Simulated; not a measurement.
Coupled-cluster diagnostics for CdO₂⁻.

Geometry of the doublet (B3LYP-D4/def2-TZVPD):

Cartesian coordinates in Å:
```
Cd 0.0000 -0.0001 0.0000
O 0.3189 -0.3037 1.8890
O -0.3189 0.3038 -1.8890
```

In the def2 sets Cd takes a core potential; there is no spin–orbit coupling. Correlated methods freeze 2 core orbitals; core or outer-core shells of Cd are correlated, in sets that lack core-valence functions. Another isomer (doublet) lies 0.37 eV lower at PBE0-D4/def2-TZVPD; other spin states weren't run for this one.

Problem. Estimate the CCSD(T) correlation energy, the shares of MP2 and (T), T1 and the reference's ⟨S²⟩ for: charge -1, doublet, own geometry in def2-TZVPPD; and the rough time on 4 threads of Arm Neoverse V2 on a shared host.

Solution. 
| state | basis | correlation (eV) | MP2 share (%) | (T) share (%) | T1 | ⟨S²⟩ (pure) | wall time | remarks |
| --- | --- | --- | --- | --- | --- | --- | --- | --- |
| charge -1, doublet, own geometry | def2-TZVPPD | -32.796 | 94.6 | 4.2 | 0.077 | 1.43 (0.75) | 41 s | large T1, spin-contaminated |
Customary marks for T1 are 0.02 (closed shells), 0.045 (open shells) and about 0.05 (3d metals). T1 exceeds 0.02 in 1 of 1 rows and 0.045 in 1; the higher it lies, the less the single-reference result can be trusted.
